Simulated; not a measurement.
Input (B3LYP-D3(BJ)/def2-TZVP):

Input:
```yaml
crystal:
  periodic: [false, false, false]
  atoms:
    - {symbol: Hf, position_ang: [-0.91033819, -0.59551297, -0.77644504]}
    - {symbol: O, position_ang: [0.48330687, -0.17437928, 0.32560278]}
    - {symbol: H, position_ang: [0.42752013, 0.79488481, 0.39921703]}
basis:
  gaussian:
    orbitals: def2-TZVP
hamiltonian:
  xc: b3lyp
  dispersion: d3bj
magnetization: {spin_polarized: true, initial_magnetization: 3}
relax: {f_tol: 0.002, max_steps: 150}
```

End of the output:

```
the calculation of the forces begins
reference -3368.87517332 eV, -123.8038791138 hartree; 12, 9 occupied and 65, 68 virtual orbitals, 568 factors
relax step   9: F+E_penalty+E_count = -3368.94132897 eV  Δ(F+E_penalty+E_count) = -1.632e-7 eV  max|allowed force component| = 3.105e-5 eV/Å  Δτ_max = 0.0001 Å  (47 SCF iters, accepted)
integrals: 0.02 GiB planned
568 factors; their error is unknown
mean field: 0.22 GiB planned
mean field evaluation 192: about -3368.8545 eV, gradient 9.6e-1 eV
mean field -3368.87497475 eV, -123.8038718166 hartree, gradient 3.5e-6 eV, S^2 3.751848; 6 other end points of the search recorded, 0 dependent functions left out
the calculation of the forces begins
reference -3368.87517332 eV, -123.8038791138 hartree; 12, 9 occupied and 65, 68 virtual orbitals, 568 factors
Total energy: -3368.94152754 eV, -123.8063175866 hartree
Atom 0 at    -1.018715    -0.798399    -0.882457 Å, force     0.000011     0.000014     0.000010 eV/Å
Atom 1 at     0.338838     0.000884     0.237498 Å, force    -0.000005    -0.000031    -0.000007 eV/Å
Atom 2 at     0.680365     0.822508     0.593335 Å, force    -0.000006     0.000017    -0.000003 eV/Å
Dipole moment:    -0.176061     0.047757    -0.127170 e Å
```
